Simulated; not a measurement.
Species: Np VIII. Configuration: [Xe] 4f14 5d10 5f1 6p5 6d2 (not the ground configuration). Method: scalar-relativistic Kohn-Sham, PBE, spin-unpolarised, spherical densities, finite nucleus; Fermi nuclear charge, rms radius 5.7436 fm; computed with a radial shooting solver on a logarithmic mesh with Libxc functionals.

Radial electron density D(r) = 4 pi r^2 rho(r):

| r (bohr) | D(r) (e/bohr) |
|---|---|
| 0.001161 | 28.20 |
| 0.001586 | 41.21 |
| 0.00215 | 57.92 |
| 0.002937 | 78.92 |
| 0.00398 | 101.2 |
| 0.005438 | 121.8 |
| 0.007369 | 133.5 |
| 0.01007 | 132.6 |
| 0.01364 | 122.6 |
| 0.01849 | 119.1 |
| 0.02526 | 140.0 |
| 0.03424 | 173.9 |
| 0.04677 | 180.0 |
| 0.06339 | 151.8 |
| 0.0866 | 153.3 |
| 0.1174 | 176.8 |
| 0.1603 | 136.0 |
| 0.2173 | 109.5 |
| 0.2969 | 127.5 |
| 0.4024 | 81.50 |
| 0.5497 | 43.81 |
| 0.745 | 36.15 |
| 1.018 | 17.56 |
| 1.379 | 9.039 |
| 1.884 | 4.852 |
| 2.554 | 1.145 |
| 3.489 | 0.08578 |
| 4.728 | 0.001634 |

D(r) has 4 maxima, at r = 0.00838, 0.0418, 0.116, 0.288 bohr, and minima at 0.0169, 0.0738, 0.205 bohr, inside which lie 1.83, 10.86, 30.12 electrons.

Timing: the run behind this needed 0.19 s (wall time) on one thread (processor not recorded).
